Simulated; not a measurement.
`OC1N[B]1[GeH3]` + `[SiH3][SeH]` → `[SiH3][Se][GeH3]` + `OC1BN1`  (cleavage of the Ge–B bond)

Isolated molecules relaxed with PBE0-D4/def2-TZVP; ΔE leaves out vibrations. CBS: MP2 limit from def2 TZ/QZ plus the TZ coupled-cluster correction, frozen cores. Functionals use def2-TZVPP. B3LYP here is the variant with VWN-RPA as its local correlation; programs differ in this. For Ge, Se outer-core shells are correlated without core-valence functions, which leaves a few kJ/mol of doubt a bond. Scalar relativity is left out up to krypton. One conformer a species, not always the lowest.

| level | ΔE (kJ/mol) |
| --- | --- |
| r2SCAN | -52.2 |
| B3LYP | -52.1 |

What does CCSD(T)/CBS give? (An estimate is asked.)

The program gave: -52.4 kJ/mol. The listed levels differ from it by 0.2, 0.3 kJ/mol.

Largest T1 diagnostic among the species: 0.013.

The D4 term adds −4.2 kJ/mol with B3LYP and −2.0 kJ/mol with PBE0; it sums over pairs of atoms, weighted by their polarisabilities, and B3LYP, whose exchange is more repulsive, gets the larger term. In def2-TZVPP, CCSD(T) changes the Hartree–Fock value by +15.7 kJ/mol (the triples alone add +1.1 kJ/mol) and MP2 changes it by +8.5 kJ/mol.

CCSD(T)/CBS has its own doubt, a few kJ/mol and more with outer-core shells, so smaller differences from it don't rank the levels.

Wall times of runs on species here (6 to 11 atoms): PBE0-D4/def2-TZVPP single point (4 runs), 1.4 to 2.8 s each; PBE0-D4/def2-TZVP vibrational analysis (3 runs), 33 to 96 s each. They ran on 2 to 4 threads of Arm Neoverse V2 or Intel Xeon Platinum 8581C (where recorded). Some hosts were shared with other jobs. The program was a development build.
